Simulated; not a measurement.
Gas-phase electronic energies from the program, PBE0-D4/def2-TZVP geometries. CBS: MP2 limit from def2 TZ/QZ plus the TZ coupled-cluster correction, frozen cores. Functionals use def2-TZVPP. For Ge outer-core shells are correlated without core-valence functions, which leaves a few kJ/mol of doubt a bond. Scalar relativity is left out up to krypton. Each species was taken in one conformer, which may not be the lowest.

Reaction (ligand exchange at the Si–O bond): `[SiH3][O][Ge][O][SiH3]` + `CC1N[SiH2]1` → `CC1[SiH2]N1[SiH3]` + `[OH][Ge][O][SiH3]`

`[SiH3][O][Ge][O][SiH3]`:

Cartesian coordinates in Å:
```
Si -2.225 -0.531 -0.516
O -0.657 -0.612 -0.038
Ge 0.516 -1.799 0.616
O 1.890 -0.682 0.731
Si 2.089 0.918 0.376
H -2.894 -1.852 -0.351
H -2.941 0.477 0.307
H -2.287 -0.135 -1.946
H 1.175 1.762 1.189
H 3.494 1.275 0.698
H 1.841 1.179 -1.066
```

`CC1N[SiH2]1`:

Cartesian coordinates in Å:
```
C 1.408 -0.137 0.558
C 0.132 0.470 0.043
N -0.363 -0.083 -1.254
Si -1.523 -0.322 0.002
H 1.375 -1.226 0.498
H 2.267 0.201 -0.032
H 1.579 0.145 1.600
H 0.108 1.560 0.115
H -0.469 0.578 -2.011
H -2.728 0.538 0.085
H -1.785 -1.724 0.396
```

`CC1[SiH2]N1[SiH3]`:

Cartesian coordinates in Å:
```
C -1.359 1.165 0.692
C -0.046 0.902 0.005
Si 1.512 0.434 0.856
N 0.411 -0.522 -0.024
Si 0.101 -1.740 -1.181
H -1.399 0.680 1.670
H -1.509 2.238 0.836
H -2.198 0.786 0.098
H 0.052 1.412 -0.957
H 2.837 0.747 0.269
H 1.571 0.242 2.323
H -1.334 -2.137 -1.169
H 0.418 -1.289 -2.569
H 0.943 -2.918 -0.850
```

`[OH][Ge][O][SiH3]`:

Z-matrix (Å, degrees):
```
Si
O 1 1.640
H 1 1.486 2 109.6
H 1 1.486 2 109.6 3 -119.8
H 1 1.490 2 110.8 3 120.1
Ge 2 1.800 1 137.6 3 -120.2
O 6 1.774 2 96.3 1 179.9
H 7 0.964 6 112.5 2 -0.0
```

```
             level  ΔE (kJ/mol)
         r2SCAN-D4         29.8
           PBE0-D4         26.0
           ωB97X-V         29.4
            r2SCAN         30.1
     HF/def2-TZVPP         36.4
    MP2/def2-TZVPP         27.4
SCS-MP2/def2-TZVPP         30.1
   CCSD/def2-TZVPP         31.1
```

Q: What does CCSD(T)/CBS give? (An estimate is asked.)

A: Computed: +30.3 kJ/mol. The listed levels differ from it by -0.5, -4.3, -0.9, -0.2, 6.1, -2.9, -0.2, 0.8 kJ/mol.

Largest T1 diagnostic among the species: 0.015.

In def2-TZVPP, CCSD(T) changes the Hartree–Fock value by −5.9 kJ/mol (the triples alone add −0.6 kJ/mol) and MP2 changes it by −9.0 kJ/mol.

CCSD(T)/CBS has its own doubt, a few kJ/mol and more with outer-core shells, so smaller differences from it don't rank the levels.

Wall-clock times of runs on species here (8 to 14 atoms): PBE0-D4/def2-TZVPP single point (4 runs), 2.4 to 4.2 s each on 2 to 4 threads, plus one NVIDIA H100 GPU for one of the runs; wB97X-V/def2-TZVPP single point (4 runs), 6.5 to 12 s each on 2 to 4 threads, plus one NVIDIA H100 GPU for one of the runs; PBE0-D4/def2-TZVP relaxation (4 runs), 22 to 48 s each on 2 to 4 threads, plus one NVIDIA H100 GPU for one of the runs; CCSD(T)/def2-TZVPP single point (4 runs), 10 s to 11 min each on 2 to 4 threads, plus one NVIDIA H100 GPU for one of the runs. They ran on various AMD EPYC and Arm Neoverse processors. The hosts and some GPUs were shared, so the times are rough. The program was a development build.
